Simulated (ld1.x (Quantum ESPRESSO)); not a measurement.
Pseudopotential generation for uranium: RRKJ, LDA (PZ), scalar-relativistic.

* Element: U (Z = 92)
* Generator: ld1.x (Quantum ESPRESSO) 7.5
* Type: norm-conserving RRKJ (Kleinman–Bylander form)
* Functional: LDA (PZ)
* Relativity: scalar-relativistic
* Frozen core: [Xe] 4f14 5d10 6s2
* Valence charge: 12
* Reference configuration: 5f3 6p6 6d1 7s1.5 7p0 (charge +0.5)
* Partial waves: 6p (bound): rc 2.60 bohr; 6d (bound): rc 2.95 bohr; 5f (bound): rc 1.95 bohr; 7s (bound): rc 3.35 bohr
* Local potential: the s channel
* Core correction: Bessel-smoothed model core, default radius (core density twice the valence density)
* rho0: 0.02

All-electron outer shells of the reference configuration (LDA (PZ), scalar-relativistic, ld1.x):

```tsv
shell	level (eV)	outermost node (bohr)	outermost maximum (bohr)
5d	-101.93	0.43	0.80
6s	-51.03	0.78	1.35
6p	-26.31	0.89	1.61
7s	-6.91	1.75	3.37
5f	-6.41	0.44	1.07
6d	-5.18	1.07	2.41
7p	-3.27	2.20	4.61
```

Calculated quality:

* Cutoffs needed: 55 Ry and 70 Ry (the cutoffs (Ry, on a coarse ladder) from which the occupation-weighted sum of valence levels, in a spherical-Bessel basis at the reference potential, stays within 10 and 1 mRy of its value at 400 Ry)
* Ghost test: no extra level below or beside the all-electron valence levels (p, d, f, s tested) (spherical-Bessel basis up to 400 Ry, 20 bohr box)
* Largest excitation error: -339 meV (all-electron minus pseudo) for 5f3 6p6 6d0 7s2 7p1, out of 7 test configurations

Generation and tests took about 2.3 s on one core of a shared server CPU.
